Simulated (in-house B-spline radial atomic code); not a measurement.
Response and correlation along the 2-electron series, closed shell 1s2; the second-order energy is extrapolated in partial waves. Computed with a B-spline radial code for spherical atoms: relativistic RPA and second-order many-body perturbation theory on Dirac-Hartree-Fock.

For ions that NIST doesn't list, the configuration is carried over from the isoelectronic series.

```tsv
ion	Z	dipole polarisability (bohr³)	quadrupole polarisability (bohr⁵)	ratio of RPA to uncoupled dipole	second order correlation energy (Eh)	C6 of two such ions (Eh bohr⁶)
Rf102+	104	3.5969e-08	8.3519e-12	1.006	-0.066343	5.4633e-12
Db103+	105	?	?	?	?	?
Sg104+	106	3.1976e-08	7.0429e-12	1.006	-0.068269	4.5379e-12
Bh105+	107	3.0142e-08	6.4664e-12	1.0059	-0.069303	4.1337e-12
Hs106+	108	2.8407e-08	5.9356e-12	1.0059	-0.070404	3.7636e-12
Mt107+	109	?	?	?	?	?
Ds108+	110	2.5226e-08	5.0012e-12	1.0058	-0.07267	3.1182e-12
Rg109+	111	?	?	?	?	?
Cn110+	112	2.2371e-08	4.208e-12	1.0058	-0.075236	2.577e-12
Fl112+	114	1.9817e-08	3.5364e-12	1.0057	-0.07805	2.1259e-12
Mc113+	115	1.8639e-08	3.2396e-12	1.0057	-0.079604	1.9282e-12
Lv114+	116	1.7527e-08	2.967e-12	1.0056	-0.081222	1.7481e-12
Ts115+	117	1.6473e-08	2.7157e-12	1.0056	-0.082937	1.5832e-12
Og116+	118	1.5475e-08	2.4844e-12	1.0056	-0.084765	1.4327e-12
```

Problem. Fill in the row of Db103+.

Solution. dipole polarisability (bohr³): 3.3916e-08; quadrupole polarisability (bohr⁵): 7.6699e-12; ratio of RPA to uncoupled dipole: 1.006; second order correlation energy (Eh): -0.067283; C6 of two such ions (Eh bohr⁶): 4.9799e-12.

Problem. Fill in the row of Mt107+.

Solution. dipole polarisability (bohr³): 2.6773e-08; quadrupole polarisability (bohr⁵): 5.4493e-12; ratio of RPA to uncoupled dipole: 1.0058; second order correlation energy (Eh): -0.071511; C6 of two such ions (Eh bohr⁶): 3.4268e-12.

Problem. Fill in the row of Rg109+.

Solution. dipole polarisability (bohr³): 2.3758e-08; quadrupole polarisability (bohr⁵): 4.5878e-12; ratio of RPA to uncoupled dipole: 1.0058; second order correlation energy (Eh): -0.073934; C6 of two such ions (Eh bohr⁶): 2.8353e-12.

Problem. How fast does the dipole polarisability fall along the series?

Solution. From 3.597e-08 to 1.547e-08 bohr³; a fit of its logarithm against log Z from Z = 104 to 118 has slope -6.67.

Timing: 14 timed runs behind this needed 0.1 to 0.7 s of wall time each (median 0.2 s), on one thread (processor not recorded).
